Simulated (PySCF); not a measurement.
CuI, singlet, at a GFN2-xTB geometry (such geometries of metal compounds can be far from the true shape) (core potentials on I).

Input for PySCF:
```python
from pyscf import gto, scf, dft

mol = gto.Mole()
mol.atom = '''
    Cu   -0.00000000   -0.00000000   -1.55408011
    I     0.00000000    0.00000000    0.85034572
'''
mol.basis = 'def2-svp'
mol.ecp = {'I': 'def2-svp'}
mol.verbose = 4
mol.build()

mf = dft.RKS(mol)
mf.xc = 'r2scan'
mf.kernel()
```

Question: Estimate the nuclear repulsion energy that R2SCAN/def2-SVP in PySCF returns for this input.

Answer: 159.5614 Eh

Question: What is the computed HOMO-LUMO gap (R2SCAN/def2-SVP)?

Answer: 2.24 eV

Question: Give the total energy at the level R2SCAN/def2-SVP.

Answer: -1938.1161 Eh

Question: Estimate the Mulliken (on the basis functions themselves) charges in atom order that R2SCAN/def2-SVP returns for this input.

Answer: Cu1 0.31, I2 -0.31
